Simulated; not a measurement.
Calculated with an electronic-structure code (gas phase, PBE0-D4/def2-TZVP geometries, no zero-point term in ΔE). CCSD(T)/CBS adds triple-zeta CCSD(T) − MP2 to the extrapolated MP2 energy (def2 sets, frozen cores). Functionals use def2-TZVPP. B3LYP here is the variant with VWN-RPA as its local correlation; programs differ in this. HSE06 is defined as in plane-wave codes. Elements past krypton have def2 core potentials. For In outer-core shells are correlated without core-valence functions, which leaves a few kJ/mol of doubt a bond. Scalar relativity is left out up to krypton. Each species was taken in one conformer, which may not be the lowest.

`[OH][InH][ZnH]` + `C[SiH2]N` → `C[SiH2][NH][ZnH]` + `[OH][InH2]`  (cleavage of the Zn–In bond)

`[OH][InH][ZnH]`:

```xyz
6

O    -0.127    1.729    0.720
In    0.675    0.059   -0.052
Zn   -1.176   -1.678   -0.553
H     0.526    2.402    0.922
H     2.400    0.212   -0.183
H    -2.298   -2.724   -0.854
```

`C[SiH2]N`:

Z-matrix (Å, degrees):
```
C
Si 1 1.871
H 1 1.093 2 111.2
H 1 1.094 2 110.5 3 119.8
H 1 1.093 2 111.2 3 -120.4
N 2 1.720 1 116.4 3 60.2
H 2 1.489 1 108.4 3 -179.4
H 2 1.489 1 108.4 3 -60.3
H 6 1.007 2 120.7 1 73.7
H 6 1.007 2 120.7 1 -73.5
```

`C[SiH2][NH][ZnH]`:

```xyz
11

C     1.427   -0.151    0.278
Si    0.175    0.515   -0.941
N    -1.397    0.183   -0.342
Zn   -1.811   -0.666    1.217
H     1.324    0.325    1.258
H     2.443    0.044   -0.075
H     1.327   -1.233    0.405
H     0.417   -0.114   -2.276
H     0.414    1.979   -1.130
H    -2.170    0.494   -0.913
H    -2.149   -1.376    2.519
```

`[OH][InH2]`:

Z-matrix (Å, degrees):
```
In
O 1 1.991
H 1 1.715 2 114.8
H 1 1.705 2 111.5 3 -180.0
H 2 0.959 1 113.4 3 0.0
```

Is it downhill or uphill in electronic energy at CCSD(T)/CBS, and by how much? (An estimate is asked.)

Computed: Uphill: ΔE = +30.5 kJ/mol.

What do these levels give: revPBE-D4, PBE0-D4, B3LYP-D4, B2PLYP, BLYP, HSE06, CAM-B3LYP, CCSD(T)/def2-TZVPP, MP2/def2-QZVPP, SCS-MP2/def2-QZVPP, HF/CBS(def2), MP2/CBS(def2)? (Estimate.)

Computed: revPBE-D4 31.3, PBE0-D4 37.0, B3LYP-D4 35.8, B2PLYP 33.2, BLYP 43.3, HSE06 40.8, CAM-B3LYP 32.4, CCSD(T)/def2-TZVPP 23.3, MP2/def2-QZVPP 23.9, SCS-MP2/def2-QZVPP 25.9, HF/CBS(def2) 42.5, MP2/CBS(def2) 27.8 kJ/mol.

Largest T1 diagnostic among the species: 0.017.

Leaving LDA and LC-ωPBE aside and taking each functional with its dispersion term where it has one, the values, not all of them listed here, spread over 14.6 kJ/mol, from B97M-V to BHLYP-D4. LDA lies −14.0 kJ/mol from PBE without D4. In def2-TZVPP, CCSD(T) changes the Hartree–Fock value by −22.0 kJ/mol (the triples alone add −3.5 kJ/mol) and MP2 by −24.7 kJ/mol.

Wall times of runs on species here (5 to 11 atoms): revPBE-D4/def2-TZVPP single point (4 runs), 0.91 to 2.1 s each; PBE-D4/def2-TZVPP single point (4 runs), 1 to 2.6 s each; BHLYP-D4/def2-TZVPP single point (4 runs), 1 to 3 s each; B97M-V/def2-TZVPP single point (4 runs), 3 to 10 s each; PBE0-D4/def2-TZVP relaxation (4 runs), 7.5 to 52 s each; PBE0-D4/def2-TZVP vibrational analysis (4 runs), 24 s to 2.6 min each. They ran on 2 to 4 threads of various AMD EPYC, Arm Neoverse and Intel Xeon processors (where recorded). Some hosts were shared, and the program was a development build.
